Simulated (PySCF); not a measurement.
Electronic absorption of AlMe2(hfac)

Compound: AlMe2(hfac), C₇H₇AlF₆O₂.
SMILES: `[CH3][Al]1([CH3])[O]C(=CC(=[O]->1)C(F)(F)F)C(F)(F)F`

Theory: TDDFT CAM-B3LYP/def2-SVPD, vertical, gas phase, core orbitals frozen in the response (PySCF 2.14.0, density-fitted response routines). One conformer (not necessarily the lowest) at the PBE0-D3(BJ)/def2-SVP geometry, without solvent, vibrations or thermal averaging. Note that the optimisation stopped short of convergence; the values belong to its last geometry.

Task: List the vertical singlet excitations with oscillator strengths and describe the spectrum.

Result: 

```tsv
state	E (eV)	λ (nm)	ν̃ (cm⁻¹)	f	|μ| (D)	main configurations (H = HOMO, L = LUMO)
S1	3.78	327.7	30510	0.033	1.53	H→L (98%)
S2	4.52	274.6	36420	0.0009	0.24	H-3→L (97%)
S3	4.98	248.9	40170	0.209	3.33	H-1→L (97%)
S4	5.26	235.8	42400	0.0000	0.04	H-2→L (81%), H-8→L (14%)
S5	6.10	203.2	49220	0.0000	0.02	H-8→L (65%), H-2→L (18%), H-7→L (11%)
S6	6.81	182.1	54920	0.067	1.62	H→L+1 (88%)
S7	7.33	169.3	59080	0.012	0.65	H-5→L (98%)
S8	7.42	167.2	59810	0.014	0.70	H-4→L (94%)
S9	7.51	165.0	60590	0.0019	0.26	H→L+6 (33%), H→L+4 (21%), H-6→L (14%)
S10	7.54	164.4	60830	0.0018	0.25	H-6→L (58%), H→L+6 (11%), H-7→L (11%)
S11	7.59	163.4	61210	0.085	1.72	H→L+2 (44%), H-1→L+1 (25%), H→L+7 (16%)
S12	7.61	162.8	61410	0.0038	0.36	H-7→L (65%), H-6→L (22%), H-8→L (8%)
S13	7.62	162.6	61490	0.225	2.79	H→L+3 (71%), H→L+5 (12%)
S14	7.97	155.5	64320	0.0006	0.14	H→L+5 (46%), H-2→L+1 (19%), H→L+3 (13%)
S15	8.09	153.2	65260	0.0042	0.37	H-11→L (88%)
```

Triplets, Tamm–Dancoff:

| state | E (eV) | λ (nm) | main configurations (H = HOMO, L = LUMO) |
| --- | --- | --- | --- |
| T1 | 2.65 | 468.7 | H-1→L (55%), H→L (44%) |
| T2 | 4.17 | 297.6 | H-3→L (95%) |
| T3 | 4.19 | 295.6 | H→L (54%), H-1→L (43%) |
| T4 | 5.08 | 244.1 | H-2→L (65%), H-8→L (26%) |

The lowest singlet lies at 3.78 eV (328 nm, ultraviolet) and is of moderate strength; its leading configuration is HOMO→LUMO (98%). The most intense listed level is S13 at 7.62 eV (163 nm, f = 0.225), 3.84 eV above S1. Löwdin shares by element: HOMO carbon 54% or more, aluminium 16% (atoms not listed hold the other 30%); LUMO carbon 47% or more, oxygen 30% (atoms not listed hold the other 23%). The oscillator strengths of these states sum to 0.659; summed over the whole spectrum of an exact calculation they would give the number of electrons, 132 (Thomas–Reiche–Kuhn). Orbital energies (eV): HOMO-3 -11.14, HOMO-2 -10.61, HOMO-1 -10.15, HOMO -8.91, LUMO -2.44, LUMO+1 0.45, LUMO+2 1.25. The listed states span 4.31 eV, and the widest gap between neighbours is 0.84 eV (S4 to S5). Only the lowest 15 singlets were computed, as vertical energies without vibronic structure.

The run took 2.5 min wall, 5.5 min CPU (with the writing of density and orbital grids) on 2 threads of an AMD EPYC 9R45, shared host, and the process peaked at 3.3 GiB of memory.
